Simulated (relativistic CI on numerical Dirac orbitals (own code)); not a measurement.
Level scheme of Pa LXXXII

Computed by Dirac-Coulomb-Breit CI, KLI orbitals optimised for each configuration, QED by a radiative potential, unscaled Slater integrals (own radial code, finite nucleus).

Configurations in the expansion (outside the closed core 1s2): 2s2.2p6, 2s2.2p5.3s, 2s2.2p5.3p, 2s2.2p5.3d, 2s.2p6.3s, 2s.2p6.3p, 2s.2p6.3d, 2s2.2p5.4s, 2s2.2p5.4p, 2s2.2p5.4d, 2s2.2p5.4f, 2s2.2p4.3s2, 2s2.2p4.3s.3p, 2s2.2p4.3s.3d, 2s2.2p4.3p2, 2s.2p6.4s. Levels of other configurations are missing.

| No. | Configuration | Term | J | E (Ry) | % | Next component (%) | jj configuration (%) |
| --- | --- | --- | --- | --- | --- | --- | --- |
| 1 | 2s2.2p6 | 1S | 0 | 0.00 | 100 |  | closed (100) |
| 2 | 2s2.2p5.3s | 3P° | 2 | 925.02 | 100 |  | 2p3/2^3 3s (100) |
| 3 | 2s2.2p5.3s | 1P° | 1 | 925.88 | 66 | 34 3P° | 2p3/2^3 3s (100) |
| 4 | 2s2.2p5.3p | 3P | 1 | 940.52 | 50 | 31 3S | 2p3/2^3 3p1/2 (100) |
| 5 | 2s2.2p5.3p | 3D | 2 | 940.55 | 50 | 33 1D | 2p3/2^3 3p1/2 (100) |
| 6 | 2s2.2p5.3p | 3D | 3 | 1016.46 | 100 |  | 2p3/2^3 3p3/2 (100) |
| 7 | 2s2.2p5.3p | 1P | 1 | 1016.54 | 56 | 36 3S | 2p3/2^3 3p3/2 (100) |
| 8 | 2s2.2p5.3p | 3P | 2 | 1017.79 | 67 | 33 1D | 2p3/2^3 3p3/2 (100) |
| 9 | 2s2.2p5.3p | 1S | 0 | 1023.51 | 64 | 36 3P | 2p3/2^3 3p3/2 (100) |
| 10 | 2s2.2p5.3d | 3P° | 0 | 1031.77 | 100 |  | 2p3/2^3 3d3/2 (100) |
| 11 | 2s2.2p5.3d | 3F° | 3 | 1032.50 | 54 | 40 1F° | 2p3/2^3 3d3/2 (100) |
| 12 | 2s2.2p5.3d | 3P° | 1 | 1032.68 | 60 | 36 3D° | 2p3/2^3 3d3/2 (99) |
| 13 | 2s2.2p5.3d | 3D° | 2 | 1033.43 | 54 | 19 1D° | 2p3/2^3 3d3/2 (100) |
| 14 | 2s2.2p5.3d | 3F° | 4 | 1048.69 | 100 |  | 2p3/2^3 3d5/2 (100) |
| 15 | 2s2.2p5.3d | 1D° | 2 | 1049.47 | 48 | 42 3P° | 2p3/2^3 3d5/2 (100) |
| 16 | 2s2.2p5.3d | 3D° | 3 | 1050.40 | 71 | 27 1F° | 2p3/2^3 3d5/2 (100) |
| 17 | 2s2.2p5.3d | 1P° | 1 | 1053.00 | 62 | 23 3P° | 2p3/2^3 3d5/2 (99) |
| 18 | 2s2.2p5.3s | 3P° | 0 | 1197.23 | 100 |  | 2p1/2 2p3/2^4 3s (100) |
| 19 | 2s2.2p5.3s | 3P° | 1 | 1197.47 | 66 | 34 1P° | 2p1/2 2p3/2^4 3s (100) |
| 20 | 2s2.2p5.3p | 3D | 1 | 1212.00 | 74 | 22 1P | 2p1/2 2p3/2^4 3p1/2 (100) |
| 21 | 2s2.2p5.3p | 3P | 0 | 1217.25 | 64 | 35 1S | 2p1/2 2p3/2^4 3p1/2 (100) |
| 22 | 2s.2p6.3s | 3S | 1 | 1247.20 | 100 |  | 2s 3s (100) |
| 23 | 2s.2p6.3s | 1S | 0 | 1251.01 | 100 |  | 2s 3s (100) |
| 24 | 2s.2p6.3p | 3P° | 1 | 1262.95 | 67 | 33 1P° | 2s 3p1/2 (100) |
| 25 | 2s.2p6.3p | 3P° | 0 | 1263.09 | 100 |  | 2s 3p1/2 (100) |
| 26 | 2s2.2p5.3p | 3D | 2 | 1289.07 | 50 | 33 1D | 2p1/2 2p3/2^4 3p3/2 (100) |
| 27 | 2s2.2p5.3p | 3P | 1 | 1289.17 | 50 | 29 3S | 2p1/2 2p3/2^4 3p3/2 (100) |
| 28 | 2s2.2p5.3d | 3F° | 2 | 1304.79 | 75 | 20 1D° | 2p1/2 2p3/2^4 3d3/2 (100) |
| 29 | 2s2.2p5.3d | 3D° | 1 | 1306.77 | 50 | 34 1P° | 2p1/2 2p3/2^4 3d3/2 (100) |
| 30 | 2s2.2p5.3d | 3P° | 2 | 1321.67 | 47 | 36 3D° | 2p1/2 2p3/2^4 3d5/2 (100) |
| 31 | 2s2.2p5.3d | 3F° | 3 | 1321.93 | 44 | 33 1F° | 2p1/2 2p3/2^4 3d5/2 (100) |
| 32 | 2s2.2p5.4s | 3P° | 2 | 1331.72 | 99 | 1 2s.2p6.3p 3P° | 2p3/2^3 4s (99) |
| 33 | 2s2.2p5.4s | 1P° | 1 | 1332.11 | 67 | 33 3P° | 2p3/2^3 4s (100) |
| 34 | 2s2.2p5.4p | 3D | 2 | 1338.12 | 50 | 33 1D | 2p3/2^3 4p1/2 (100) |
| 35 | 2s2.2p5.4p | 3P | 1 | 1338.15 | 50 | 30 3S | 2p3/2^3 4p1/2 (100) |
| 36 | 2s.2p6.3p | 3P° | 2 | 1339.45 | 98 | 1 2s2.2p5.4s 3P° | 2s 3p3/2 (98) |
| 37 | 2s.2p6.3p | 1P° | 1 | 1339.95 | 67 | 33 3P° | 2s 3p3/2 (100) |
| 38 | 2s.2p6.3d | 3D | 1 | 1354.94 | 100 |  | 2s 3d3/2 (100) |
| 39 | 2s.2p6.3d | 3D | 2 | 1355.39 | 65 | 35 1D | 2s 3d3/2 (99) |
| 40 | 2s2.2p5.4p | 3D | 3 | 1369.17 | 93 | 7 2s.2p6.3d 3D | 2p3/2^3 4p3/2 (93) |
| 41 | 2s2.2p5.4p | 1P | 1 | 1369.38 | 56 | 36 3S | 2p3/2^3 4p3/2 (100) |
| 42 | 2s2.2p5.4p | 3P | 2 | 1369.81 | 66 | 33 1D | 2p3/2^3 4p3/2 (99) |
| 43 | 2s.2p6.3d | 3D | 3 | 1371.54 | 93 | 7 2s2.2p5.4p 3D | 2s 3d5/2 (93) |
| 44 | 2s2.2p5.4p | 1S | 0 | 1371.76 | 66 | 34 3P | 2p3/2^3 4p3/2 (100) |
| 45 | 2s.2p6.3d | 1D | 2 | 1372.76 | 64 | 34 3D | 2s 3d5/2 (98) |

Energies count from the lowest computed level; ° marks odd parity. Filled j subshells are mostly left out of the jj labels.

The mean weight of the leading LS term, summed over parents, in these 45 levels is 72 %, and that of the leading jj configuration (from the same eigenvectors) 99 %, so jj coupling describes them better and the LS labels are nominal.

At this charge energies of transitions that change n are usually good to better than 1 %, and those within a shell (Δn = 0) to a few per cent.

LS names give the leading component of a level, which can be under half, so a name can repeat, a term be missing and a line seem to break the LS rules.

Timing: the run behind this took 0.72 s of wall time on one thread (processor not recorded).
